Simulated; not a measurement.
The californium ion Cf39+, configuration [Kr] 4d10 4f13. Calculated with a radial shooting solver on a logarithmic mesh with Libxc functionals: Dirac Kohn-Sham, LB94 model potential, spin-unpolarised, spherical densities, finite nucleus; open shells fill j = l - 1/2 first; Fermi nuclear charge, rms radius 5.84 fm (estimated from 0.836 A^(1/3) + 0.57 fm).

X-ray form factor f0, the Fourier transform of the density (f0(0) = 59):

| sin(theta)/lambda (1/angstrom) | f0 (electrons) |
|---|---|
| 0.05 | 58.932 |
| 0.1 | 58.729 |
| 0.15 | 58.394 |
| 0.2 | 57.928 |
| 0.25 | 57.338 |
| 0.3 | 56.628 |
| 0.4 | 54.878 |
| 0.5 | 52.745 |
| 0.6 | 50.303 |
| 0.8 | 44.822 |
| 1 | 39.080 |
| 1.25 | 32.343 |
| 1.5 | 26.698 |
| 2 | 19.241 |

The calculation behind this took 0.16 s of wall time on one thread (processor not recorded).
